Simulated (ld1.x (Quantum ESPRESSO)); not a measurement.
PBEsol ultrasoft dataset for cadmium, scalar-relativistic all-electron reference.

| Property | Result |
| --- | --- |
| Element | cadmium |
| Generator | ld1.x (Quantum ESPRESSO) 7.5 |
| Type | ultrasoft |
| Functional | PBEsol |
| Relativity | scalar-relativistic |
| Frozen core | [Kr] |
| Valence charge | 12 |
| Reference configuration | 4d10 5s1.5 5p0.5 |
| Partial waves | 5s (bound): rcut 0.75, rcutus 0.85 bohr; 5s channel at -0.1 Ry: rcut 0.75, rcutus 0.85 bohr; 5p (bound): rcut 2.25, rcutus 3.05 bohr; 5p channel at 0.2 Ry: rcut 2.25, rcutus 3.05 bohr; 4d (bound): rcut 1.25, rcutus 1.60 bohr; 4d channel at 0.55 Ry: rcut 1.25, rcutus 1.60 bohr |
| Local potential | all-electron potential smoothed inside 0.90 bohr (lloc = -1) |
| Core correction | none |
| Augmentation charge | built from norm-conserving waves at rcut, not smoothed further |

All-electron outer shells of the reference configuration (PBEsol, scalar-relativistic, ld1.x):

```json
{"shell": "4s", "level (eV)": "-106.85", "outermost node (bohr)": "0.43", "outermost maximum (bohr)": "0.79"}
{"shell": "4p", "level (eV)": "-67.94", "outermost node (bohr)": "0.43", "outermost maximum (bohr)": "0.84"}
{"shell": "4d", "level (eV)": "-12.74", "outermost node (bohr)": "0.42", "outermost maximum (bohr)": "0.98"}
{"shell": "5s", "level (eV)": "-6.38", "outermost node (bohr)": "1.06", "outermost maximum (bohr)": "2.32"}
{"shell": "5p", "level (eV)": "-1.64", "outermost node (bohr)": "1.19", "outermost maximum (bohr)": "3.21"}
```

**Question.** Does this generation succeed?

**Answer.** No. ld1.x (Quantum ESPRESSO) 7.5 stopped with "run_pseudo: Errors in PS-KS equation": the pseudo-atom solver did not find the valence states with the expected number of nodes, which is the usual sign of a ghost state. The 5s radius of 0.75 bohr lies inside the outermost node of the all-electron wave at 1.06 bohr. Before that it printed "Warning: n=1, l=0 expected 0 nodes, found 1".

Cost: the calculation behind this lasted 1.3 s of wall time on one thread (processor not recorded).
